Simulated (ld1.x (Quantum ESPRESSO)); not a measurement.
## Building the PAW potential for Tm (PBEsol, fully relativistic).

- Element: thulium
- Generator: ld1.x (Quantum ESPRESSO) 7.5
- Type: PAW
- Functional: PBEsol
- Relativity: fully relativistic
- Frozen core: [Xe] 4f12
- Valence charge: 3
- Reference configuration: 5d1 6s2 6p0
- Partial waves: 6s (bound): rcut 3.20, rcutus 3.45 bohr; 6s channel at 0.35 Ry: rcut 3.20, rcutus 3.45 bohr; 6p (bound, empty): rcut 3.30, rcutus 4.55 bohr; 6p channel at 1.8 Ry: rcut 3.30, rcutus 4.55 bohr; 5d (bound): rcut 1.70, rcutus 2.20 bohr; 5d channel at 0.5 Ry: rcut 1.70, rcutus 2.20 bohr; 5f channel at 0.15 Ry: rcut 3.80, rcutus 4.20 bohr; 5f channel at 1.2 Ry: rcut 3.80, rcutus 4.20 bohr
- Local potential: all-electron potential smoothed inside 2.30 bohr (lloc = -1)
- Core correction: Bessel-smoothed model core inside 1.95 bohr
- Augmentation charge: BESSEL, radius 1.85 bohr

Open shells are filled in proportion to 2j + 1 (rel_dist='average').

(1) Does this generation succeed?

## Answers

(1) No. ld1.x (Quantum ESPRESSO) 7.5 stopped with "new_paw_hamiltonian: negative rho": the spherical valence density built from the smooth waves and the augmentation charge turned negative at some radius.

The run behind this lasted 0.85 s of wall time on one thread (processor not recorded).
